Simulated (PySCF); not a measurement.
Isomers of C4H9ClSi. Computed with PySCF 2.14.0, PBE0-D3(BJ)/def2-SVP geometry optimisation, gas phase. Energies are electronic, without zero-point or thermal terms, for one conformer each. No frequencies were run at this level. Point groups hold within 0.08 Å.

Question: Rank from lowest to highest electronic energy at this level (kJ/mol).
A. `[Cl:1][SiH:2]1[CH2:3][CH2:4][CH2:5][CH2:6]1` with Cl1–Si2–C3–C4 125°, Si2–C3–C4–C5 -33°, C3–C4–C5–C6 50°, C4–C5–C6–Si2 -39°
B. `[SiH3:1][C@H:2]1[CH2:3][C@H:4]([Cl:5])[CH2:6]1` with Si1–C2–C3–C4 99°, C2–C3–C4–Cl5 141°, C3–C4–C6–C2 -19°, Si1–C2–C6–C4 -99°

Answer: A (0.0), B (263.4).

As drawn, the higher has a four-membered ring, which the lower lacks.

```
                  SMILES      E (Eh)  E rel (kJ/mol)  dipole (D)  point group      A, B, C (MHz)
           Cl[SiH]1CCCC1  -906.80441             0.0        2.06           C1   4216, 1523, 1357
[SiH3][C@H]1C[C@H](Cl)C1  -906.70409           263.4        1.43           Cs  6998, 1018, 990.9
```

How do the relative energies change in single points at CAM-B3LYP/def2-SVPD (no added dispersion term) on the same geometries?

| SMILES | PBE0-D3(BJ)/def2-SVP (kJ/mol) | CAM-B3LYP/def2-SVPD (kJ/mol) | shift |
| --- | --- | --- | --- |
| Cl[SiH]1CCCC1 | 0.0 | 0.0 | 0.0 |
| [SiH3][C@H]1C[C@H](Cl)C1 | 263.4 | 254.5 | -8.9 |

Each column counts from its own lowest isomer. The order is unchanged; the largest shift is 8.9 kJ/mol.

Wall time of the runs with 15 atoms in the input: TDDFT CAM-B3LYP/def2-SVPD (2 runs), 96 to 99 s each; PBE0-D3(BJ)/def2-SVP geometry optimisation (2 runs), 2.5 to 4.4 min each. They ran on one thread (processor not recorded). The times give a sense of scale, and aren't a controlled comparison.
